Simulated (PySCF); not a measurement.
Compound: Au(CO)(SiH3), CH3AuOSi (singlet state).
Structure used (PBE0-D3(BJ)/def2-SVP), in Å, numbered top down from 1:
```
atom  x, y, z in Å
Au1   -0.0719    0.0174    0.8609
C2    -0.2386    0.0921    2.8872
O3    -0.3299    0.1419    4.0108
Si4    0.1251   -0.0516   -1.5176
H5     1.5034    0.3183   -1.9802
H6    -0.8231    0.8971   -2.1895
H7    -0.1649   -1.4152   -2.0716
```

Level of theory: PBE0-D3(BJ)/def2-SVP geometry optimisation, gas phase, def2 core potentials past Kr (PySCF).

Take the most abundant isotopes and a rigid rotor. 

Q: Give the principal moments of inertia and the rotational constants in GHz.

A: Ia = 5.85, Ib = 398.43, Ic = 398.44 u·Å²; 505379 MHz·u·Å²/I gives 86434, 1268 and 1268 MHz, that is A = 86.434, B = 1.2684, C = 1.2684 GHz.

Q: What kind of rotor is it?

A: A prolate symmetric top, as the point group C3v requires two equal moments. Ray's parameter κ = (2B − A − C)/(A − C) = -1.000; −1 is the prolate and +1 the oblate limit.

Q: Where do the R-branch lines fall?

A: The dipole of 3.56 D lies along the symmetry axis, so ΔK = 0 and J+1 ← J falls at 2B(J+1) for every K: 2.54 GHz, 5.07 GHz, 7.61 GHz, 10.15 GHz, 12.68 GHz for J = 0 to 4.

Q: Estimate the classical rotational partition function at 100 K, 298.15 K and 500 K.

A: Point group C3v, symmetry number σ = 3; q = (√π/σ)·√((kT/h)³/(ABC)), k/h = 20836.6 MHz/K: 4770 at 100 K, 24500 at 298.15 K, 53300 at 500 K.

Not checked by PBE0-D3(BJ)/def2-SVP frequencies. No vibrational averaging or centrifugal distortion is included, and the geometry carries the error of its method.

Run time: the PBE0-D3(BJ)/def2-SVP geometry optimisation behind this (7 atoms in its input) needed 33 s of wall time on one thread (processor not recorded).
